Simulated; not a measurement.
Harmonic frequencies (cm⁻¹) at PBE0-D4/def2-TZVP from the program: 131, 144, 177, 180, 199, 335, 355, 415, 491, 515, 555, 621, 713, 740, 1533, 3559, 3669, 3912.

Each molecule was computed in one conformer, which needn't be the lowest.

(1) Which molecule is it?
A. `[CH3][Nb](=[O])([F])[F]`
B. `[CH3][Nb]([F])(=[S])[Cl]`
C. `[NH2][Nb]([OH])(=[S])[Cl]`
D. `[OH][Nb]([OH])([F])([F])[F]`

Results:

(1) C.

Wall times of runs on species here: PBE0-D4/def2-TZVP vibrational analysis (4 runs), 73 s to 2.4 min each. They ran on 4 threads of various Arm Neoverse and Intel Xeon processors. Shared hosts; development build.
